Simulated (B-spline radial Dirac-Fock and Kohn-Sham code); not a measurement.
How the binding energies of Fr³⁷⁺ add up

System: francium as Fr³⁷⁺, configuration [Kr] 4d10 4f4; nuclear rms radius 5.6951 fm (A = 223).

Calculated with an atomic code on a B-spline grid, using Dirac-Fock ΔSCF + Breit + QED. Correlation and solid-state effects are left out. Energies are counted from the vacuum level.

All terms are in eV, carry their sign (relaxation lowers the binding energy) and add up to the binding energy; ⟨r⟩ is the mean radius of the orbital in the initial state.

| subshell | −ε (Koopmans) | relaxation | Gaunt | retardation | QED | binding energy | ⟨r⟩ (bohr) |
| --- | --- | --- | --- | --- | --- | --- | --- |
| 1s | 103285.7 | -75.50 | -437.70 | 41.82 | -210.16 | 102604.2 | 0.015 |
| 2s | 20235.6 | -36.08 | -52.49 | 4.05 | -33.56 | 20117.5 | 0.061 |
| 2p1/2 | 19500.7 | -41.39 | -88.60 | 8.93 | -1.80 | 19377.9 | 0.050 |
| 2p3/2 | 16588.1 | -36.43 | -58.10 | 13.33 | -4.12 | 16502.7 | 0.060 |
| 3s | 6141.5 | -12.96 | -10.72 | 0.82 | -7.98 | 6110.6 | 0.159 |
| 3p1/2 | 5811.6 | -14.15 | -17.88 | 1.53 | -0.67 | 5780.4 | 0.150 |
| 3p3/2 | 5136.3 | -12.13 | -11.50 | 2.73 | -1.11 | 5114.3 | 0.167 |
| 3d3/2 | 4611.6 | -14.84 | -8.15 | 0.76 | 0.55 | 4589.9 | 0.144 |
| 3d5/2 | 4472.1 | -14.11 | -5.83 | 0.83 | 0.20 | 4453.2 | 0.149 |
| 4s | 2488.0 | -2.47 | -3.08 | 0.28 | -2.32 | 2480.4 | 0.335 |
| 4p1/2 | 2339.4 | -2.60 | -4.98 | 0.46 | -0.18 | 2332.1 | 0.332 |
| 4p3/2 | 2144.0 | -2.10 | -3.14 | 0.81 | -0.32 | 2139.3 | 0.360 |
| 4d3/2 | 1903.9 | -2.33 | -2.04 | 0.23 | 0.15 | 1899.9 | 0.352 |
| 4d5/2 | 1865.1 | -2.15 | -1.41 | 0.26 | 0.05 | 1861.9 | 0.360 |
| 4f | 1578.9 | -2.59 | -0.26 | 0.05 | 0.11 | 1576.2 | 0.338 |

For the deepest level, K (1s), the Breit terms make up -0.386 % of the binding energy, QED -0.205 % and orbital relaxation -0.074 %.

Going to the tabulated ground configuration of the next ion removes an electron from N6,7 (4f), computed at 1576.2 eV. NIST lists 1600 ± 80 eV as the ionisation energy of this species (theoretical), +23.78 eV from the computed value, within the stated uncertainty.
